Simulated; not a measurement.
Results of a calculation; reference values are marked as such.
Excited configurations of Es: one electron is placed in a higher orbital outside [Rn] 5f11 7s1. The ground configuration is [Rn] 5f11 7s2. Code: a radial shooting solver on a logarithmic mesh with Libxc functionals. Model: scalar-relativistic Kohn-Sham, PBEsol, spin-polarised, spherical densities, finite nucleus; open shells are filled with parallel spins first (spin-orbit coupling, left out, can overturn this in heavy ions); Fermi nuclear charge, rms radius 5.85 fm (estimated from 0.836 A^(1/3) + 0.57 fm). Excitation = E - E(ground); binding = E(ion) - E, where the ion is the core of charge +1; n* = 1/sqrt(2 binding) in atomic units, and the quantum defect is n - n*.

| outer orbital | excitation (eV) | binding (eV) | quantum defect | eigenvalue (eV) | <r> (bohr) |
|---|---|---|---|---|---|
| 6d | 2.666 | 3.688 | 4.079 | -1.019 | 3.943 |
| 6f | 5.397 | 0.957 | 2.228 | -0.462 | 16.60 |
| 7p | 2.750 | 3.604 | 5.057 | -1.896 | 5.575 |
| 7d | 4.870 | 1.483 | 3.971 | -0.771 | 11.83 |
| 7f | 5.684 | 0.670 | 2.493 | -0.390 | 28.14 |

The Delta-SCF ionisation energy is 6.354 eV (NIST Atomic Spectra Database: 6.368 eV, measured). Self-interaction in the functional shifts the binding energies and quantum defects, so they are the method's values and not measured ones. Open shells are spherical and high-spin; term and fine-structure splittings are not resolved. Spin-orbit splitting is averaged out at the scalar-relativistic level.

Timing: 7 timed runs behind this took 0.44 to 0.61 s of wall time each (median 0.48 s), on one thread (processor not recorded).
